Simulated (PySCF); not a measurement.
**`F[Te](F)(F)(F)(F)F`, F6Te: shieldings with and without spin–orbit coupling**

Geometry:
| atom | x (Å) | y (Å) | z (Å) |
| --- | --- | --- | --- |
| Te1 | 0.013 | -0.015 | -0.010 |
| F2 | 0.008 | -0.019 | 1.865 |
| F3 | 0.018 | -0.010 | -1.885 |
| F4 | 1.888 | -0.003 | -0.005 |
| F5 | -1.862 | -0.026 | -0.015 |
| F6 | 0.002 | 1.860 | -0.005 |
| F7 | 0.025 | -1.890 | -0.014 |

[PySCF integrals, density fitting: GIAO shieldings; PBE0/pcJ-1 (dyall-v2z on Te), gas phase, Gaussian nuclear model, PBE0-D3(BJ)/def2-SVP geometry]

Equivalent atoms are averaged.

Isotropic shieldings, Schrödinger Hamiltonian:
| atoms | σ (ppm) |
| --- | --- |
| Te1 | 2347 |
| F2/F3/F4/F5/F6/F7 | 203.5 |

(1) How do these values change with scalar relativity and with spin–orbit coupling?

(2) How much does spin–orbit coupling lower the total energy, and what happens to the HOMO–LUMO gap?

Results:

(1) 
```json
{"atoms": "Te1", "place against the nearest atom past Zn": "itself", "scalar change": "-145", "spin change": "+1084", "σ, full (ppm)": "3285"}
{"atoms": "F2/F3/F4/F5/F6/F7", "place against the nearest atom past Zn": "bonded", "scalar change": "-71.8", "spin change": "+16.1", "σ, full (ppm)": "147.7"}
```

Scalar change: spin-free X2C less non-relativistic. Spin change: spin–orbit X2C less spin-free X2C; at a heavy nucleus it also holds the spin-dependent field terms, which shield all compounds of the element alike (a few ppm at F already).

(2) With screened-nuclear spin–orbit coupling the energy falls by 29.5 eV, nearly all of it in the cores of the heavy atoms; the gap stays at 7.75 eV.

Timing: 3 timed runs behind this (PBE0/pcJ-1 Te:dyall-v2z NMR shielding; inputs of 7 atoms) needed 36 s to 2.1 min of wall time each, on one thread of AMD EPYC 9R14. The hosts were shared with other jobs.
